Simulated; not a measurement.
Values are calculated unless marked as measured or tabulated.
All-electron atom: Hs3+ in [Hg] 5f14 6p5.5 6d4 7s1.5 (fractional occupations, a model configuration).

Level of theory: Dirac Kohn-Sham, PBE, spin-unpolarised, spherical densities, point nucleus; open shells fill j = l - 1/2 first (a radial shooting solver on a logarithmic mesh with Libxc functionals).

Energy parts (eV):
| part | energy |
|---|---|
| total | -1169063.02 |
| kinetic | 1633013.73 |
| electron-nucleus | -3202379.76 |
| Hartree | 418087.53 |
| exchange-correlation | -17784.53 |

Orbitals (lengths in bohr, moments of r in powers of bohr):
| orbital | occ. | eigenvalue (eV) | <1/r> |
|---|---|---|---|
| 1s1/2 | 2 | -174530.2 | 173.9 |
| 2s1/2 | 2 | -34864.80 | 45.85 |
| 2p1/2 | 2 | -33735.53 | 45.50 |
| 2p3/2 | 4 | -24868.47 | 27.52 |
| 3s1/2 | 2 | -9257.425 | 16.13 |
| 3p1/2 | 2 | -8755.564 | 15.95 |
| 3p3/2 | 4 | -6628.447 | 11.16 |
| 3d3/2 | 4 | -5908.748 | 11.06 |
| 3d5/2 | 6 | -5530.653 | 10.30 |
| 4s1/2 | 2 | -2606.452 | 6.859 |
| 4p1/2 | 2 | -2372.576 | 6.716 |
| 4p3/2 | 4 | -1775.633 | 5.086 |
| 4d3/2 | 4 | -1429.637 | 4.917 |
| 4d5/2 | 6 | -1330.076 | 4.647 |
| 4f5/2 | 6 | -874.9562 | 4.427 |
| 4f7/2 | 8 | -846.1347 | 4.326 |
| 5s1/2 | 2 | -670.7347 | 3.144 |
| 5p1/2 | 2 | -570.4545 | 3.019 |
| 5p3/2 | 4 | -405.0862 | 2.387 |
| 5d3/2 | 4 | -264.1353 | 2.177 |
| 5d5/2 | 6 | -240.3943 | 2.066 |
| 6s1/2 | 2 | -137.6335 | 1.359 |
| 6p1/2 | 2 | -104.1262 | 1.238 |
| 5f5/2 | 6 | -77.8496 | 1.652 |
| 5f7/2 | 8 | -73.3442 | 1.608 |
| 6p3/2 | 3.5 | -72.8271 | 0.9728 |
| 6d3/2 | 4 | -36.1896 | 0.7335 |
| 7s1/2 | 1.5 | -33.9434 | 0.5448 |
| 6d5/2 | 0 | -33.6356 | 0.6910 |
| 7p1/2 | 0 | -25.9810 | 0.4708 |
| 7p3/2 | 0 | -21.2145 | 0.3928 |
| 7d3/2 | 0 | -12.9760 | 0.2936 |

The highest occupied level is 7s1/2 at -33.943 eV. Summed over all electrons, <r^2> = 56.00 bohr^2, which gives a Langevin (diamagnetic) susceptibility term of -44.4 x 10^-6 cm^3/mol. The density falls to 0.001 e/bohr^3 at r = 3.81 bohr.

Cost: the run behind this took 0.34 s (wall time) on one thread (processor not recorded).
